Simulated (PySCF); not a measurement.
Isomers of C10H10O2, mass 162.068 u with the commonest isotopes. Method used: PySCF, PBE0-D3(BJ)/def2-SVP geometry optimisation, gas phase. One conformer each, none proved a minimum here; rigid rotors.

Problem. Order these by radius of gyration √(Σ m r²/M), largest first.
A. `[CH3:1][O:2][C:3](=[O:4])/[CH:5]=[CH:6]/[c:7]1[cH:8][cH:9][cH:10][cH:11][cH:12]1` with C1–O2–C3–O4 0°, O2–C3–C5–C6 178°, C5–C6–C7–C8 0°
B. `[CH2:1]=[CH:2][c:3]1[cH:4][cH:5][c:6]([O:7][C:8]([CH3:9])=[O:10])[cH:11][cH:12]1` with C1–C2–C3–C4 -179°, C5–C6–O7–C8 9°, C6–O7–C8–C9 179° (4-acetoxystyrene)
C. `[O:1]=[C:2]([OH:3])[c:4]1[cH:5][cH:6][c:7]([CH:8]2[CH2:9][CH2:10]2)[cH:11][cH:12]1` with O1–C2–O3–H 0°, O1–C2–C4–C5 -178°, C6–C7–C8–C9 -144°

Solution. A (3.108 Å), B (2.866 Å), C (2.797 Å).

Problem. Order these by rotational constant B, smallest first.
A. `[CH2:1]=[CH:2][c:3]1[cH:4][cH:5][c:6]([O:7][C:8]([CH3:9])=[O:10])[cH:11][cH:12]1` with C1–C2–C3–C4 -179°, C5–C6–O7–C8 9°, C6–O7–C8–C9 179° (4-acetoxystyrene)
B. `[O:1]=[C:2]([OH:3])[c:4]1[cH:5][cH:6][c:7]([CH:8]2[CH2:9][CH2:10]2)[cH:11][cH:12]1` with O1–C2–O3–H 0°, O1–C2–C4–C5 -178°, C6–C7–C8–C9 -144°
C. `[CH3:1][O:2][C:3](=[O:4])/[CH:5]=[CH:6]/[c:7]1[cH:8][cH:9][cH:10][cH:11][cH:12]1` with C1–O2–C3–O4 0°, O2–C3–C5–C6 178°, C5–C6–C7–C8 0°

Solution. C (355.2 MHz), A (425.1 MHz), B (450.2 MHz).

Problem. Order these by rotational constant C, largest first.
A. `[CH2:1]=[CH:2][c:3]1[cH:4][cH:5][c:6]([O:7][C:8]([CH3:9])=[O:10])[cH:11][cH:12]1` with C1–C2–C3–C4 -179°, C5–C6–O7–C8 9°, C6–O7–C8–C9 179°
B. `[O:1]=[C:2]([OH:3])[c:4]1[cH:5][cH:6][c:7]([CH:8]2[CH2:9][CH2:10]2)[cH:11][cH:12]1` with O1–C2–O3–H 0°, O1–C2–C4–C5 -178°, C6–C7–C8–C9 -144°
C. `[CH3:1][O:2][C:3](=[O:4])/[CH:5]=[CH:6]/[c:7]1[cH:8][cH:9][cH:10][cH:11][cH:12]1` with C1–O2–C3–O4 0°, O2–C3–C5–C6 178°, C5–C6–C7–C8 0°

Solution. B (405.0 MHz), A (380.4 MHz), C (323.3 MHz).

| SMILES | point group | Ia (u·Å²) | Ib (u·Å²) | Ic (u·Å²) | κ | μa (D) | μb (D) | μc (D) |
| --- | --- | --- | --- | --- | --- | --- | --- | --- |
| O=C(O)c1ccc(C2CC2)cc1 | near Cs | 164.81 | 1122.59 | 1247.74 | -0.97 | 1.95 | 1.54 | 0.02 |
| COC(=O)/C=C/c1ccccc1 | near Cs | 143.71 | 1422.97 | 1563.42 | -0.98 | 1.17 | 1.49 | 0.04 |
| C=Cc1ccc(OC(C)=O)cc1 | near Cs | 144.31 | 1188.80 | 1328.69 | -0.97 | 0.33 | 1.76 | 0.13 |

Timing: 3 timed runs behind this (PBE0-D3(BJ)/def2-SVP geometry optimisation; inputs of 22 atoms) took 3.3 to 12 min of wall time each, on 1 to 2 threads of Intel Xeon Platinum 8488C (where recorded). Some hosts were shared with other jobs.
